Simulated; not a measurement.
# Ligand exchange: BH2(CH3) + C3H6I2 → BH(CH3)I + C3H7I

Species: BH2(CH3), singlet; C3H6I2 (1,2-diiodopropane) `CC(I)CI`, singlet; BH(CH3)I, singlet; C3H7I (1-iodopropane) `CCCI`, singlet. The partners trade H for I: B–H and C–I bonds give way to B–I and C–H.

Shapes, held fixed at every level: PBE0-D4/def2-TZVP. Flexible molecules stand in one conformer, not always the lowest. Programs: an electronic-structure code. Electronic energies: no zero-point or thermal term.

| level | kind | ΔE (kJ/mol) | less CCSD(T)/def2-TZVPP |
| --- | --- | --- | --- |
| PBE-D4/def2-TZVPP | GGA | -116.3 | -2.1 |
| PBE0-D4/def2-TZVPP | global hybrid | -119.5 | -5.3 |
| wB97M-V/def2-TZVPP | range-separated hybrid | -116.0 | -1.8 |
| wB97X-V/def2-TZVPP | range-separated hybrid | -116.6 | -2.4 |
| B2PLYP/def2-TZVPP | double hybrid | -115.9 | -1.7 |
| MP2/def2-TZVPP | perturbation theory | -111.4 | +2.8 |
| CCSD(T)/def2-TZVPP | coupled cluster or CI | -114.2 | 0.0 |

The highest level, CCSD(T)/def2-TZVPP, gives ΔE = -114.2 kJ/mol; the levels span -119.5 to -111.4. The column of differences is taken from that level and isn't an error. No measured value is set beside it here. For atoms past krypton def2 sets carry core potentials with scalar relativity. Outer-core shells of I are correlated in most correlated rows, in sets that cover them unevenly.

Cost: 28 timed runs behind this (inputs of 7 to 11 atoms) took 1.3 s to 3 min of wall time each (median 5.5 s), on 1 to 4 threads of various AMD EPYC and Arm Neoverse processors (where recorded), plus one NVIDIA H100 GPU for 7 of the runs. Some hosts and some GPUs were shared with other jobs. The program was a development build.
